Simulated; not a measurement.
`BNC(C)F` + `CN[SiH3]` → `BN(C)[SiH3]` + `CC(N)F` at 400 K and 1 bar (ligand exchange at a B–N bond).

Calculated with an electronic-structure code (gas phase, PBE0-D4/def2-TZVP geometries, no zero-point term in ΔE). CCSD(T)/CBS adds triple-zeta CCSD(T) − MP2 to the extrapolated MP2 energy (def2 sets, frozen cores). One conformer a species, not always the lowest.

| species | CCSD(T)/CBS energy (Eh) | H − E (kJ/mol) | S (J/(mol·K)) |
| --- | --- | --- | --- |
| `BNC(C)F` | -259.64176 | 285.9 | 348.0 |
| `CN[SiH3]` | -386.04948 | 233.7 | 327.3 |
| `BN(C)[SiH3]` | -411.47782 | 271.1 | 354.8 |
| `CC(N)F` | -234.21706 | 248.9 | 313.4 |

H − E and S are ideal-gas, rigid-rotor, harmonic terms from PBE0-D4/def2-TZVP, for one conformer and one mirror image of each species. 1 Eh = 2625.50 kJ/mol, R = 8.31446 J/(mol·K).

Task: By hand: ΔE, ΔH, ΔS and ΔG.

Result: ΔE = (-411.47782) + (-234.21706) − (-259.64176) − (-386.04948) = -0.00364 Eh = -9.6 kJ/mol. Δ(H − E) = 271.1 + 248.9 − 285.9 − 233.7 = 0.4, so ΔH = -9.2 kJ/mol. ΔS = 354.8 + 313.4 − 348.0 − 327.3 = -7.1 J/(mol·K). ΔG = -9.2 − 400 × (-7.1)/1000 = -6.4 kJ/mol.

Task: By hand: the equilibrium constant, and the temperature at which ΔG would vanish if ΔH and ΔS stayed fixed.

Result: log₁₀ K = −ΔG/(RT ln 10) = 0.8. ΔG = 0 at ΔH/ΔS = 1296 K, though so small a ΔH makes that figure unsure.

The number of gas molecules stays the same, so ΔS is small and ΔH decides. A doubt of 5 kJ/mol in ΔE shifts log₁₀ K by 0.7 here. Other conformers and mirror images would add mixing entropy, several J/(mol·K) or more a flexible species. These are equilibria of isolated gas molecules and say nothing of rates. Largest T1 diagnostic: 0.012 (customary marks: 0.02 for closed shells, 0.045 for open ones).

Wall times of runs on species here (10 to 12 atoms): PBE0-D4/def2-TZVP relaxation (4 runs), 20 to 52 s each; PBE0-D4/def2-TZVP vibrational analysis (4 runs), 1.9 to 3.8 min each. They ran on 2 to 4 threads of Arm Neoverse V1 or Arm Neoverse V2 (where recorded). Some hosts were shared with other jobs. The program was a development build.
